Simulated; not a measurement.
Species: the radon ion Rn54+. Configuration: [Ar] 3d10 4s2 4p2 (the NIST ground configuration). Calculated with a radial shooting solver on a logarithmic mesh with Libxc functionals: scalar-relativistic Kohn-Sham, r2SCAN, spin-polarised, spherical densities, finite nucleus; open shells are filled with parallel spins first (spin-orbit coupling, left out, can overturn this in heavy ions); meta-GGA in the generalised Kohn-Sham scheme; Fermi nuclear charge, rms radius 5.6915 fm.

Unscreened Slater integrals over Kohn-Sham orbitals (eV). They are taken over the spin-up orbitals. Empty in this configuration: 4d.

F0(4p,4p): 74.124
F2(4p,4p): 38.422
F0(4p,4s): 75.284
G1(4p,4s): 50.557
F0(4p,3d): 93.597
F2(4p,3d): 27.621
G1(4p,3d): 8.9199
G3(4p,3d): 9.0951
F0(4p,3p): 91.986
F2(4p,3p): 29.464
G0(4p,3p): 8.0651
G2(4p,3p): 9.6744
F0(4p,4d): 74.586
F2(4p,4d): 37.983
G1(4p,4d): 46.705
G3(4p,4d): 30.135
F0(4s,4s): 76.568
F0(4s,3d): 95.639
G2(4s,3d): 9.3415
F0(4s,3p): 93.962
G1(4s,3p): 9.7244
F0(4s,4d): 75.819
G2(4s,4d): 37.552
F0(3d,3d): 168.12
F2(3d,3d): 86.278
F4(3d,3d): 55.659
F0(3d,3p): 157.19
F2(3d,3p): 75.614
G1(3d,3p): 82.080
G3(3d,3p): 54.493
F0(3d,4d): 95.845
F2(3d,4d): 29.566
F4(3d,4d): 15.093
G0(3d,4d): 9.3096
G2(3d,4d): 12.095
G4(3d,4d): 9.6067
F0(3p,3p): 150.92
F2(3p,3p): 75.367
F0(3p,4d): 93.334
F2(3p,4d): 29.588
G1(3p,4d): 7.2550
G3(3p,4d): 7.6944
F0(4d,4d): 75.332
F2(4d,4d): 38.247
F4(4d,4d): 26.148

Derived for the open shells (J is the average intra-shell exchange parameter used in DFT+U). 4p: J = F2/5 = 7.684 eV.

The calculation behind this took 0.14 s (wall time) on one thread (processor not recorded).
